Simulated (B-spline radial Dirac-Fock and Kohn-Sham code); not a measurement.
**Binding energies of Ds¹⁴⁺**

System: Ds¹⁴⁺, configuration 1s2 2s2 2p6 3s2 3p6 3d10 4s2 4p6 4d10 4f14 5s2 5p6 5d10 5f10 6s2 6p6 (tabulated as the ground configuration, which this calculation does not bear out); nuclear rms radius 6.0522 fm (A = 282).

Calculated with a radial atomic solver, using Dirac-Fock ΔSCF + Breit + QED. Correlation energy is missing from these numbers. Energies are counted from the vacuum level.

All terms are in eV, carry their sign (relaxation lowers the binding energy) and add up to the binding energy; ⟨r⟩ is the mean radius of the orbital in the initial state.

```csv
subshell,−ε (Koopmans),relaxation,Breit,self-energy,vacuum polarisation,binding energy,⟨r⟩ (bohr)
1s,183507.0,-121.21,-920.33,-746.49,252.08,181971.1,0.010
2s,37398.5,-69.16,-127.59,-140.97,47.85,37108.6,0.042
2p1/2,36341.4,-77.05,-212.99,-29.15,11.15,36033.3,0.033
2p3/2,26551.4,-65.48,-93.25,-12.55,-1.27,26378.8,0.046
3s,10273.8,-37.91,-27.47,-32.59,11.54,10187.3,0.110
3p1/2,9772.8,-40.19,-45.67,-7.61,3.00,9682.3,0.102
3p3/2,7398.9,-34.00,-18.77,-3.67,-0.42,7342.0,0.125
3d3/2,6629.5,-38.50,-18.35,1.68,-0.47,6573.8,0.107
3d5/2,6216.7,-36.71,-12.26,0.73,-0.42,6168.1,0.113
4s,3150.4,-16.91,-7.13,-9.22,3.30,3120.4,0.237
4p1/2,2907.8,-17.37,-11.91,-1.98,0.84,2877.4,0.232
4p3/2,2229.5,-14.23,-4.14,-0.91,-0.16,2210.1,0.274
4d3/2,1853.4,-14.92,-3.62,0.55,-0.16,1835.2,0.266
4d5/2,1741.0,-14.11,-2.04,0.30,-0.15,1725.0,0.277
4f5/2,1248.0,-15.83,-0.69,0.57,-0.12,1231.9,0.257
4f7/2,1215.6,-15.36,0.03,0.45,-0.12,1200.6,0.262
5s,1017.1,-5.81,-1.92,-2.65,0.96,1007.7,0.471
5p1/2,907.6,-5.66,-3.14,-0.50,0.23,898.6,0.480
5p3/2,715.2,-4.15,-0.92,-0.20,-0.06,709.9,0.558
5d3/2,551.8,-3.78,-0.68,0.19,-0.05,547.4,0.590
5d5/2,523.0,-3.43,-0.29,0.12,-0.05,519.3,0.613
5f,327.2,-2.62,0.15,0.14,-0.03,324.9,0.703
6s,378.6,-0.94,-0.53,-0.75,0.27,376.6,0.921
6p1/2,333.0,-0.90,-0.82,-0.13,0.06,331.2,0.963
6p3/2,280.7,-0.54,-0.22,-0.04,-0.02,279.8,1.112
```

For the deepest level, K (1s), the Breit terms make up -0.506 % of the binding energy, QED -0.272 % and orbital relaxation -0.067 %.

Spin-orbit splittings: 2p 9654.5 eV, 3p 2340.3 eV, 3d 405.7 eV, 4p 667.3 eV, 4d 110.2 eV, 4f 31.32 eV, 5p 188.7 eV, 5d 28.11 eV.

Going to the tabulated ground configuration of the next ion removes an electron from O6,7 (5f), computed at 324.9 eV. NIST lists 322 ± 3 eV as the ionisation energy of this species (theoretical), -2.89 eV from the computed value, within the stated uncertainty.
